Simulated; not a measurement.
# Nudged elastic band run: CH9PSn

input.yaml

```yaml
crystal:
  periodic: [false, false, false]
  atoms:
    - { symbol: Sn, position_ang: [0.353224, -0.10368, -0.000687] }
    - { symbol: H, position_ang: [0.487345, -0.327377, 1.709725] }
    - { symbol: C, position_ang: [2.326178, -0.036591, -0.904432] }
    - { symbol: H, position_ang: [2.864046, -0.985494, -0.720972] }
    - { symbol: H, position_ang: [2.234869, 0.119066, -1.995824] }
    - { symbol: H, position_ang: [2.903348, 0.798668, -0.466178] }
    - { symbol: H, position_ang: [-0.487203, 1.376582, -0.308366] }
    - { symbol: H, position_ang: [-0.559361, -1.413584, -0.667872] }
    - { symbol: P, position_ang: [-3.627606, -0.009466, 1.733093] }
    - { symbol: H, position_ang: [-3.200031, -0.199421, 0.370542] }
    - { symbol: H, position_ang: [-3.043313, -1.257855, 2.151516] }
    - { symbol: H, position_ang: [-2.434896, 0.727052, 2.065154] }
basis:
  gaussian: { orbitals: def2-SVP }
hamiltonian:
  xc: pbe
  dispersion: d4
neb:
  order_check: false
  images: 7
  f_tol: 0.05
  max_iterations: 60
  optimiser: lbfgs
  climbing: immediate
  final_atoms:
    - { symbol: Sn, position_ang: [-0.61428028, -0.07156076, -0.98880653] }
    - { symbol: H, position_ang: [0.8016982, 0.01291237, 3.12651652] }
    - { symbol: C, position_ang: [1.44604682, -0.02926345, -0.30612396] }
    - { symbol: H, position_ang: [1.64702134, -0.9076449, 0.33588022] }
    - { symbol: H, position_ang: [2.12915642, -0.04882763, -1.17689496] }
    - { symbol: H, position_ang: [1.62127421, 0.89420552, 0.27740719] }
    - { symbol: H, position_ang: [-0.92708885, 1.29602088, -2.00778303] }
    - { symbol: H, position_ang: [-0.9194454, -1.52421142, -1.88932519] }
    - { symbol: P, position_ang: [-2.14624002, 0.13106042, 1.04187761] }
    - { symbol: H, position_ang: [-3.33311094, -0.10734204, 0.25689374] }
    - { symbol: H, position_ang: [-2.00688101, -1.26815615, 1.36395912] }
    - { symbol: H, position_ang: [0.11844951, 0.31070716, 2.93209829] }
  initial_path:
    images:
      - { positions_ang: [[0.353224, -0.10368, -0.000687], [0.487345, -0.327377, 1.709725], [2.326178, -0.036591, -0.904432], [2.864046, -0.985494, -0.720972], [2.234869, 0.119066, -1.995824], [2.903348, 0.798668, -0.466178], [-0.487203, 1.376582, -0.308366], [-0.559361, -1.413584, -0.667872], [-3.627606, -0.009466, 1.733093], [-3.200031, -0.199421, 0.370542], [-3.043313, -1.257855, 2.151516], [-2.434896, 0.727052, 2.065154]] }
      - { positions_ang: [[0.26498448, -0.07760532, -0.00039755], [0.36834599, -0.25232718, 1.80485789], [2.25053947, -0.0322814, -0.85997375], [2.7368611, -1.00632147, -0.7583365], [2.19484156, 0.21940177, -1.92064069], [2.84926543, 0.71900255, -0.34710851], [-0.565765, 1.39237914, -0.37017311], [-0.63026173, -1.41000744, -0.64918818], [-3.37420506, -0.00031269, 1.52108912], [-3.2494012, -0.35860269, 0.29649841], [-2.94819945, -1.04760256, 2.17187944], [-2.0804056, 0.54217729, 2.07719243]] }
      - { positions_ang: [[0.17674496, -0.05153064, -0.0001081], [0.24934698, -0.17727735, 1.89999078], [2.17490094, -0.0279718, -0.81551549], [2.6096762, -1.02714893, -0.79570101], [2.15481412, 0.31973755, -1.84545737], [2.79518286, 0.63933709, -0.22803902], [-0.64432701, 1.40817628, -0.43198023], [-0.70116246, -1.40643088, -0.63050437], [-3.12080411, 0.00884061, 1.30908524], [-3.2987714, -0.51778439, 0.22245482], [-2.85308589, -0.83735012, 2.19224287], [-1.72591519, 0.35730258, 2.08923086]] }
      - { positions_ang: [[0.08850545, -0.02545596, 0.00018135], [0.13034797, -0.10222753, 1.99512367], [2.09926242, -0.02366221, -0.77105724], [2.48249129, -1.0479764, -0.83306551], [2.11478667, 0.42007332, -1.77027406], [2.7411003, 0.55967164, -0.10896952], [-0.72288901, 1.42397342, -0.49378734], [-0.77206318, -1.40285432, -0.61182055], [-2.86740317, 0.01799392, 1.09708136], [-3.3481416, -0.67696608, 0.14841124], [-2.75797234, -0.62709768, 2.21260631], [-1.37142479, 0.17242787, 2.10126929]] }
      - { positions_ang: [[0.00026593, 0.00061873, 0.0004708], [0.01134897, -0.0271777, 2.09025656], [2.02362389, -0.01935261, -0.72659898], [2.35530639, -1.06880387, -0.87043002], [2.07475923, 0.5204091, -1.69509074], [2.68701773, 0.48000619, 0.01009997], [-0.80145102, 1.43977057, -0.55559445], [-0.84296391, -1.39927776, -0.59313673], [-2.61400223, 0.02714722, 0.88507748], [-3.3975118, -0.83614778, 0.07436765], [-2.66285878, -0.41684524, 2.23296975], [-1.01693439, -0.01244684, 2.11330772]] }
      - { positions_ang: [[-0.15337062, -0.01742615, -0.24684853], [0.20893627, -0.01715519, 2.34932155], [1.87922962, -0.02183032, -0.62148023], [2.17823513, -1.02851412, -0.56885246], [2.08835853, 0.37809992, -1.5655418], [2.42058185, 0.58355602, 0.07692677], [-0.83286048, 1.40383314, -0.9186416], [-0.86208428, -1.43051118, -0.91718385], [-2.49706168, 0.05312552, 0.92427751], [-3.38141159, -0.65394635, 0.11999917], [-2.49886434, -0.62967296, 2.01571709], [-0.73308841, 0.06834166, 2.31800536]] }
      - { positions_ang: [[-0.30700718, -0.03547102, -0.49416787], [0.40652358, -0.00713267, 2.60838654], [1.73483535, -0.02430803, -0.51636147], [2.00116387, -0.98822438, -0.2672749], [2.10195783, 0.23579073, -1.43599285], [2.15414597, 0.68710585, 0.14375358], [-0.86426993, 1.36789572, -1.28168874], [-0.88120466, -1.46174459, -1.24123096], [-2.38012113, 0.07910382, 0.96347754], [-3.36531137, -0.47174491, 0.16563069], [-2.3348699, -0.84250069, 1.79846443], [-0.44924244, 0.14913016, 2.522703]] }
      - { positions_ang: [[-0.46064373, -0.05351589, -0.7414872], [0.60411089, 0.00288985, 2.86745153], [1.59044109, -0.02678574, -0.41124272], [1.8240926, -0.94793464, 0.03430266], [2.11555713, 0.09348155, -1.30644391], [1.88771009, 0.79065568, 0.21058038], [-0.89567939, 1.3319583, -1.64473589], [-0.90032503, -1.49297801, -1.56527808], [-2.26318057, 0.10508212, 1.00267757], [-3.34921115, -0.28954348, 0.21126221], [-2.17087545, -1.05532842, 1.58121177], [-0.16539647, 0.22991866, 2.72740065]] }
      - { positions_ang: [[-0.61428028, -0.07156076, -0.98880653], [0.8016982, 0.01291237, 3.12651652], [1.44604682, -0.02926345, -0.30612396], [1.64702134, -0.9076449, 0.33588022], [2.12915642, -0.04882763, -1.17689496], [1.62127421, 0.89420552, 0.27740719], [-0.92708885, 1.29602088, -2.00778303], [-0.9194454, -1.52421142, -1.88932519], [-2.14624002, 0.13106042, 1.04187761], [-3.33311094, -0.10734204, 0.25689374], [-2.00688101, -1.26815615, 1.36395912], [0.11844951, 0.31070716, 2.93209829]] }
```

Run as:

```bash
$ dft run input.yaml --threads 2 --pin off --max-ram 3072MiB --backend cpu --events-out ev --progress --plain --runs-dir out
```

Output, in part (warnings, iteration lines):

```
NEB end point (image 0): max|allowed force component| = 2.898e-2 eV/Å (the criterion of neb.relax_end_points is 1.000e-2)
NEB end point (image 8): max|allowed force component| = 1.140e-2 eV/Å (the criterion of neb.relax_end_points is 1.000e-2)
NEB iter   1: max|band force component| = 8.879e0 eV/Å  barrier→ = 4.1820 eV  barrier← = 4.3670 eV  CI = image 4  Δτ_max = 0.1461 Å  (268 SCF iters)
NEB iter   2: max|band force component| = 2.626e0 eV/Å  barrier→ = 3.9518 eV  barrier← = 4.1368 eV  CI = image 4  Δτ_max = 0.0728 Å  (201 SCF iters)
NEB iter   3: max|band force component| = 2.137e0 eV/Å  barrier→ = 3.6508 eV  barrier← = 3.8358 eV  CI = image 4  Δτ_max = 0.1468 Å  (201 SCF iters)
NEB iter   4: max|band force component| = 1.743e0 eV/Å  barrier→ = 3.1454 eV  barrier← = 3.3303 eV  CI = image 4  Δτ_max = 0.1825 Å  (197 SCF iters)
NEB iter   5: max|band force component| = 2.172e0 eV/Å  barrier→ = 2.8541 eV  barrier← = 3.0391 eV  CI = image 4  Δτ_max = 0.0344 Å  (190 SCF iters)
NEB iter   6: max|band force component| = 1.435e0 eV/Å  barrier→ = 2.8219 eV  barrier← = 3.0069 eV  CI = image 4  Δτ_max = 0.0649 Å  (195 SCF iters)
NEB iter   7: max|band force component| = 7.177e-1 eV/Å  barrier→ = 2.7885 eV  barrier← = 2.9735 eV  CI = image 4  Δτ_max = 0.0220 Å  (194 SCF iters)
NEB iter   8: max|band force component| = 5.079e-1 eV/Å  barrier→ = 2.7711 eV  barrier← = 2.9560 eV  CI = image 4  Δτ_max = 0.0614 Å  (195 SCF iters)
NEB iter   9: max|band force component| = 7.541e-1 eV/Å  barrier→ = 2.7290 eV  barrier← = 2.9139 eV  CI = image 4  Δτ_max = 0.0140 Å  (190 SCF iters)
NEB iter  10: max|band force component| = 3.055e-1 eV/Å  barrier→ = 2.7232 eV  barrier← = 2.9082 eV  CI = image 4  Δτ_max = 0.0164 Å  (185 SCF iters)
NEB iter  11: max|band force component| = 4.504e-1 eV/Å  barrier→ = 2.7104 eV  barrier← = 2.8953 eV  CI = image 4  Δτ_max = 0.0068 Å  (193 SCF iters)
NEB iter  12: max|band force component| = 2.675e-1 eV/Å  barrier→ = 2.7059 eV  barrier← = 2.8909 eV  CI = image 4  Δτ_max = 0.0198 Å  (163 SCF iters)
NEB iter  13: max|band force component| = 6.337e-1 eV/Å  barrier→ = 2.6874 eV  barrier← = 2.8724 eV  CI = image 4  Δτ_max = 0.0094 Å  (189 SCF iters)
NEB iter  14: max|band force component| = 2.062e-1 eV/Å  barrier→ = 2.6840 eV  barrier← = 2.8689 eV  CI = image 4  Δτ_max = 0.0143 Å  (163 SCF iters)
NEB iter  15: max|band force component| = 4.784e-1 eV/Å  barrier→ = 2.6748 eV  barrier← = 2.8598 eV  CI = image 4  Δτ_max = 0.0072 Å  (177 SCF iters)
NEB iter  16: max|band force component| = 1.911e-1 eV/Å  barrier→ = 2.6719 eV  barrier← = 2.8569 eV  CI = image 4  Δτ_max = 0.0120 Å  (158 SCF iters)
NEB iter  17: max|band force component| = 5.178e-1 eV/Å  barrier→ = 2.6617 eV  barrier← = 2.8467 eV  CI = image 4  Δτ_max = 0.0076 Å  (176 SCF iters)
NEB iter  18: max|band force component| = 1.768e-1 eV/Å  barrier→ = 2.6592 eV  barrier← = 2.8442 eV  CI = image 4  Δτ_max = 0.0144 Å  (159 SCF iters)
NEB iter  19: max|band force component| = 5.122e-1 eV/Å  barrier→ = 2.6514 eV  barrier← = 2.8363 eV  CI = image 4  Δτ_max = 0.0077 Å  (164 SCF iters)
NEB iter  20: max|band force component| = 1.611e-1 eV/Å  barrier→ = 2.6492 eV  barrier← = 2.8342 eV  CI = image 4  Δτ_max = 0.0097 Å  (150 SCF iters)
NEB iter  21: max|band force component| = 4.165e-1 eV/Å  barrier→ = 2.6431 eV  barrier← = 2.8281 eV  CI = image 4  Δτ_max = 0.0061 Å  (162 SCF iters)
NEB iter  22: max|band force component| = 1.507e-1 eV/Å  barrier→ = 2.6412 eV  barrier← = 2.8262 eV  CI = image 4  Δτ_max = 0.0155 Å  (142 SCF iters)
NEB iter  23: max|band force component| = 5.605e-1 eV/Å  barrier→ = 2.6334 eV  barrier← = 2.8184 eV  CI = image 4  Δτ_max = 0.0084 Å  (164 SCF iters)
NEB iter  24: max|band force component| = 1.375e-1 eV/Å  barrier→ = 2.6318 eV  barrier← = 2.8167 eV  CI = image 4  Δτ_max = 0.0076 Å  (150 SCF iters)
NEB iter  25: max|band force component| = 3.324e-1 eV/Å  barrier→ = 2.6279 eV  barrier← = 2.8128 eV  CI = image 4  Δτ_max = 0.0048 Å  (148 SCF iters)
NEB iter  26: max|band force component| = 1.303e-1 eV/Å  barrier→ = 2.6263 eV  barrier← = 2.8113 eV  CI = image 4  Δτ_max = 0.0175 Å  (142 SCF iters)
NEB iter  27: max|band force component| = 6.275e-1 eV/Å  barrier→ = 2.6179 eV  barrier← = 2.8029 eV  CI = image 4  Δτ_max = 0.0094 Å  (168 SCF iters)
NEB iter  28: max|band force component| = 1.168e-1 eV/Å  barrier→ = 2.6166 eV  barrier← = 2.8016 eV  CI = image 4  Δτ_max = 0.0060 Å  (149 SCF iters)
NEB iter  29: max|band force component| = 2.625e-1 eV/Å  barrier→ = 2.6140 eV  barrier← = 2.7990 eV  CI = image 4  Δτ_max = 0.0038 Å  (147 SCF iters)
NEB iter  30: max|band force component| = 1.118e-1 eV/Å  barrier→ = 2.6128 eV  barrier← = 2.7977 eV  CI = image 4  Δτ_max = 0.0205 Å  (139 SCF iters)
NEB iter  31: max|band force component| = 7.188e-1 eV/Å  barrier→ = 2.6031 eV  barrier← = 2.7881 eV  CI = image 4  Δτ_max = 0.0108 Å  (181 SCF iters)
NEB iter  32: max|band force component| = 1.013e-1 eV/Å  barrier→ = 2.6021 eV  barrier← = 2.7870 eV  CI = image 4  Δτ_max = 0.0048 Å  (147 SCF iters)
NEB iter  33: max|band force component| = 2.032e-1 eV/Å  barrier→ = 2.6003 eV  barrier← = 2.7852 eV  CI = image 4  Δτ_max = 0.0030 Å  (146 SCF iters)
NEB iter  34: max|band force component| = 9.486e-2 eV/Å  barrier→ = 2.5992 eV  barrier← = 2.7842 eV  CI = image 4  Δτ_max = 0.0248 Å  (139 SCF iters)
NEB iter  35: max|band force component| = 8.457e-1 eV/Å  barrier→ = 2.5874 eV  barrier← = 2.7724 eV  CI = image 4  Δτ_max = 0.0127 Å  (180 SCF iters)
NEB iter  36: max|band force component| = 9.789e-2 eV/Å  barrier→ = 2.5865 eV  barrier← = 2.7715 eV  CI = image 4  Δτ_max = 0.0038 Å  (146 SCF iters)
NEB iter  37: max|band force component| = 1.516e-1 eV/Å  barrier→ = 2.5853 eV  barrier← = 2.7702 eV  CI = image 4  Δτ_max = 0.0023 Å  (142 SCF iters)
NEB iter  38: max|band force component| = 8.777e-2 eV/Å  barrier→ = 2.5844 eV  barrier← = 2.7694 eV  CI = image 4  Δτ_max = 0.0312 Å  (134 SCF iters)
NEB iter  39: max|band force component| = 1.026e0 eV/Å  barrier→ = 2.5689 eV  barrier← = 2.7538 eV  CI = image 4  Δτ_max = 0.0155 Å  (183 SCF iters)
NEB iter  40: max|band force component| = 8.805e-2 eV/Å  barrier→ = 2.5682 eV  barrier← = 2.7531 eV  CI = image 4  Δτ_max = 0.0029 Å  (144 SCF iters)
NEB iter  41: max|band force component| = 1.058e-1 eV/Å  barrier→ = 2.5673 eV  barrier← = 2.7522 eV  CI = image 4  Δτ_max = 0.0017 Å  (140 SCF iters)
NEB iter  42: max|band force component| = 7.875e-2 eV/Å  barrier→ = 2.5666 eV  barrier← = 2.7515 eV  CI = image 4  Δτ_max = 0.0482 Å  (134 SCF iters)
NEB iter  43: max|band force component| = 1.270e0 eV/Å  barrier→ = 2.5448 eV  barrier← = 2.7298 eV  CI = image 4  Δτ_max = 0.0192 Å  (188 SCF iters)
NEB iter  44: max|band force component| = 6.680e-2 eV/Å  barrier→ = 2.5443 eV  barrier← = 2.7293 eV  CI = image 4  Δτ_max = 0.0021 Å  (152 SCF iters)
NEB iter  45: max|band force component| = 8.969e-2 eV/Å  barrier→ = 2.5437 eV  barrier← = 2.7287 eV  CI = image 4  Δτ_max = 0.0014 Å  (135 SCF iters)
NEB iter  46: max|band force component| = 7.332e-2 eV/Å  barrier→ = 2.5432 eV  barrier← = 2.7282 eV  CI = image 4  Δτ_max = 0.0846 Å  (128 SCF iters)
NEB iter  47: max|band force component| = 1.490e0 eV/Å  barrier→ = 2.5140 eV  barrier← = 2.6990 eV  CI = image 4  Δτ_max = 0.0225 Å  (186 SCF iters)
NEB iter  48: max|band force component| = 5.679e-2 eV/Å  barrier→ = 2.5137 eV  barrier← = 2.6987 eV  CI = image 4  Δτ_max = 0.0012 Å  (152 SCF iters)
NEB iter  49: max|band force component| = 5.637e-2 eV/Å  barrier→ = 2.5134 eV  barrier← = 2.6984 eV  CI = image 4  Δτ_max = 0.0305 Å  (130 SCF iters)
NEB iter  50: max|band force component| = 6.796e-1 eV/Å  barrier→ = 2.5046 eV  barrier← = 2.6896 eV  CI = image 4  Δτ_max = 0.0105 Å  (192 SCF iters)
NEB iter  51: max|band force component| = 1.551e-1 eV/Å  barrier→ = 2.5042 eV  barrier← = 2.6892 eV  CI = image 4  Δτ_max = 0.0048 Å  (150 SCF iters)
NEB iter  52: max|band force component| = 9.834e-2 eV/Å  barrier→ = 2.5038 eV  barrier← = 2.6888 eV  CI = image 4  Δτ_max = 0.0042 Å  (143 SCF iters)
NEB iter  53: max|band force component| = 2.640e-1 eV/Å  barrier→ = 2.5030 eV  barrier← = 2.6880 eV  CI = image 4  Δτ_max = 0.0039 Å  (143 SCF iters)
NEB iter  54: max|band force component| = 5.429e-2 eV/Å  barrier→ = 2.5028 eV  barrier← = 2.6877 eV  CI = image 4  Δτ_max = 0.0037 Å  (135 SCF iters)
NEB iter  55: max|band force component| = 1.375e-1 eV/Å  barrier→ = 2.5022 eV  barrier← = 2.6872 eV  CI = image 4  Δτ_max = 0.0024 Å  (146 SCF iters)
NEB iter  56: max|band force component| = 5.371e-2 eV/Å  barrier→ = 2.5020 eV  barrier← = 2.6870 eV  CI = image 4  Δτ_max = 0.0072 Å  (132 SCF iters)
NEB iter  57: max|band force component| = 2.893e-1 eV/Å  barrier→ = 2.5008 eV  barrier← = 2.6858 eV  CI = image 4  Δτ_max = 0.0042 Å  (150 SCF iters)
NEB iter  58: max|band force component| = 5.304e-2 eV/Å  barrier→ = 2.5006 eV  barrier← = 2.6856 eV  CI = image 4  Δτ_max = 0.0033 Å  (133 SCF iters)
NEB iter  59: max|band force component| = 1.203e-1 eV/Å  barrier→ = 2.5001 eV  barrier← = 2.6851 eV  CI = image 4  Δτ_max = 0.0022 Å  (142 SCF iters)
NEB iter  60: max|band force component| = 5.274e-2 eV/Å  barrier→ = 2.4999 eV  barrier← = 2.6849 eV  CI = image 4  Δτ_max = 0.0079 Å  (127 SCF iters)
Error: NEB band did not converge after 60 iterations: max|band force component| = 5.27e-2 eV/Å (threshold 5.0e-2); raise `neb.max_iterations` in a new run, which can start from the last band evaluated (`neb.initial_path`, with `crystal.atoms` and `neb.final_atoms` set to its first and last images), …
```

It did not converge within its limit. The band didn't meet its force threshold, so its energies are provisional: the largest band force was still 0.05 eV/Å, and over the last iterations the top stayed at 2.50 eV. The orbitals stay closed-shell, which can raise the energy where a bond breaks towards radicals; this wasn't checked here.

Final band (atoms are numbered from 1 in the order of the input):

```csv
image,path coordinate (Å),energy (kJ/mol),Sn1–H2 (Å),P9–H12 (Å),Sn1–P9 (Å)
0,0.00,0.0,1.73,1.44,4.34
1,0.81,2.9,1.73,1.44,4.06
2,1.63,14.2,1.73,1.44,3.77
3,2.45,67.3,1.78,1.47,3.34
4,3.28,241.2,2.08,1.99,3.02
5,4.31,89.5,2.71,2.46,2.70
6,5.35,20.7,3.32,2.65,2.60
7,6.39,-9.3,3.75,2.69,2.56
8,7.43,-17.8,4.35,2.96,2.55
```

Time of the run: 9.5 min on 2 threads of Arm Neoverse V2, with other jobs on the host, peak memory 0.13 GiB.
